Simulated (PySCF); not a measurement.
Intended: C$_{4}$F$_{5}$ (SMILES F[C](F)C#CC(F)(F)F), doublet (typed; the unrestricted solution is spin-contaminated), at a GFN2-xTB geometry, CCSD/STO-3G (PySCF).

Input for PySCF:
```python
from pyscf import gto, scf, cc

mol = gto.Mole()
mol.atom = '''
F 
C  1 1.318708
F  2 1.318745 1 112.159184
C  2 1.353869 1 123.934404 3 179.835841
C  4 1.221062 3 152.428731 2 179.221494
C  5 1.453265 1 161.566386 2 178.283863
F  6 1.338347 5 111.489099 1 8.113031
F  6 1.341868 7 107.192359 5 -122.996480
F  6 1.343224 7 107.024554 8 -113.935107
'''
mol.basis = 'sto-3g'
mol.charge = 0
mol.spin = 1
mol.verbose = 4
mol.build()

mf = scf.RHF(mol)
mf.kernel()

mycc = cc.CCSD(mf)
mycc.kernel()
print('E(CCSD) = %.10f' % mycc.e_tot)
```

The log (banner, timings and long lists left out):

```
PySCF version 2.14.0

[INPUT] verbose = 4
[INPUT] num. atoms = 9
[INPUT] num. electrons = 69
[INPUT] charge = 0
[INPUT] spin (= nelec alpha-beta = 2S) = 1
[INPUT] symmetry False subgroup None
[INPUT] Mole.unit = angstrom
[INPUT] Symbol           X                Y                Z      unit          X                Y                Z       unit  Magmom
[...]
nuclear repulsion = 427.923430213816
number of shells = 27
number of NR pGTOs = 135
number of NR cGTOs = 45
basis = sto-3g
ecp = {}

******** <class 'pyscf.scf.rohf.ROHF'> ********
method = ROHF
initial guess = minao
damping factor = 0
level_shift factor = 0
DIIS = <class 'pyscf.scf.diis.CDIIS'>
diis_start_cycle = 1
diis_space = 8
diis_damp = 0
SCF conv_tol = 1e-09
SCF conv_tol_grad = None
SCF max_cycles = 50
direct_scf = True
direct_scf_tol = 1e-13
num. doubly occ = 34  num. singly occ = 1
Set gradient conv threshold to 3.16228e-05
init E= -641.621700995348
cycle= 1 E= -639.336512745147  delta_E= 2.29  |g|= 0.93  |ddm|= 3.21
cycle= 2 E= -639.635111197498  delta_E= -0.299  |g|= 0.294  |ddm|= 1.15
cycle= 3 E= -639.665489592838  delta_E= -0.0304  |g|= 0.0893  |ddm|= 0.293
cycle= 4 E= -639.669899230562  delta_E= -0.00441  |g|= 0.056  |ddm|= 0.159
cycle= 5 E= -639.672223188814  delta_E= -0.00232  |g|= 0.0139  |ddm|= 0.0891
cycle= 6 E= -639.672714626046  delta_E= -0.000491  |g|= 0.00574  |ddm|= 0.051
cycle= 7 E= -639.672848451338  delta_E= -0.000134  |g|= 0.00181  |ddm|= 0.0364
cycle= 8 E= -639.67285546961  delta_E= -7.02e-06  |g|= 0.000725  |ddm|= 0.00807
cycle= 9 E= -639.672856213101  delta_E= -7.43e-07  |g|= 0.000345  |ddm|= 0.00162
cycle= 10 E= -639.672856464093  delta_E= -2.51e-07  |g|= 0.000114  |ddm|= 0.0014
cycle= 11 E= -639.67285648675  delta_E= -2.27e-08  |g|= 2.16e-05  |ddm|= 0.000495
cycle= 12 E= -639.672856487135  delta_E= -3.86e-10  |g|= 5.86e-06  |ddm|= 4.94e-05
Extra cycle  E= -639.672856487169  delta_E= -3.43e-11  |g|= 2.76e-06  |ddm|= 1.12e-05
converged SCF energy = -639.672856487169

WARN: RCCSD method does not support ROHF method. ROHF object is converted to UHF object and UCCSD method is called.

******** <class 'pyscf.cc.uccsd.UCCSD'> ********
CC2 = 0
CCSD nocc = (np.int64(35), np.int64(34)), nmo = (45, 45)
max_cycle = 50
direct = 0
conv_tol = 1e-07
conv_tol_normt = 1e-06
diis_space = 6
diis_start_cycle = 0
diis_start_energy_diff = 1e+09
Init t2, MP2 energy = -0.310784721933135
Init E_corr(UCCSD) = -0.314299594930441
cycle = 1  E_corr(UCCSD) = -0.341162583016411  dE = -0.0268629881  norm(t1,t2) = 0.107415
cycle = 2  E_corr(UCCSD) = -0.358162726069845  dE = -0.0170001431  norm(t1,t2) = 0.0431544
cycle = 3  E_corr(UCCSD) = -0.365692417308149  dE = -0.00752969124  norm(t1,t2) = 0.0254087
cycle = 4  E_corr(UCCSD) = -0.369143335570403  dE = -0.00345091826  norm(t1,t2) = 0.0125966
cycle = 5  E_corr(UCCSD) = -0.369218245543333  dE = -7.49099729e-05  norm(t1,t2) = 0.0068638
cycle = 6  E_corr(UCCSD) = -0.369220343223614  dE = -2.09768028e-06  norm(t1,t2) = 0.00313811
cycle = 7  E_corr(UCCSD) = -0.369329166494788  dE = -0.000108823271  norm(t1,t2) = 0.00171935
cycle = 8  E_corr(UCCSD) = -0.369335945176386  dE = -6.7786816e-06  norm(t1,t2) = 0.00058698
cycle = 9  E_corr(UCCSD) = -0.369323444044788  dE = 1.25011316e-05  norm(t1,t2) = 0.00025377
cycle = 10  E_corr(UCCSD) = -0.369323838697121  dE = -3.94652334e-07  norm(t1,t2) = 0.000131516
cycle = 11  E_corr(UCCSD) = -0.369323419325723  dE = 4.19371398e-07  norm(t1,t2) = 5.50319e-05
cycle = 12  E_corr(UCCSD) = -0.369324676744226  dE = -1.2574185e-06  norm(t1,t2) = 2.82175e-05
cycle = 13  E_corr(UCCSD) = -0.369325198057235  dE = -5.21313008e-07  norm(t1,t2) = 1.40731e-05
cycle = 14  E_corr(UCCSD) = -0.369325320171271  dE = -1.22114036e-07  norm(t1,t2) = 7.41452e-06
cycle = 15  E_corr(UCCSD) = -0.369325387109575  dE = -6.69383043e-08  norm(t1,t2) = 4.12759e-06
cycle = 16  E_corr(UCCSD) = -0.369325482000201  dE = -9.48906261e-08  norm(t1,t2) = 2.25005e-06
cycle = 17  E_corr(UCCSD) = -0.3693254988869  dE = -1.68866989e-08  norm(t1,t2) = 1.33306e-06
cycle = 18  E_corr(UCCSD) = -0.369325531679533  dE = -3.27926331e-08  norm(t1,t2) = 7.92256e-07
UCCSD converged
E(UCCSD) = -640.0421820188491  E_corr = -0.3693255316795332
E(CCSD) = -640.0421820188
```

Task: Find the mistake and give the fix.

Result: A restricted method was typed for an open shell. The run ends without an error, but with the result of another method (UCCSD on a restricted open-shell reference): -640.04218 Eh against -640.04277 Eh on the intended UHF reference (0.366 kcal/mol). Signs: the log names ROHF, and the SCF reference has <S^2> 0.75 in place of 1.13. ROHF is itself a valid, spin-pure reference for CCSD; it is a mistake here only because UHF was meant. Mend: use the unrestricted one.
```diff
-mf = scf.RHF(mol)
+mf = scf.UHF(mol)
 mf.kernel()
```
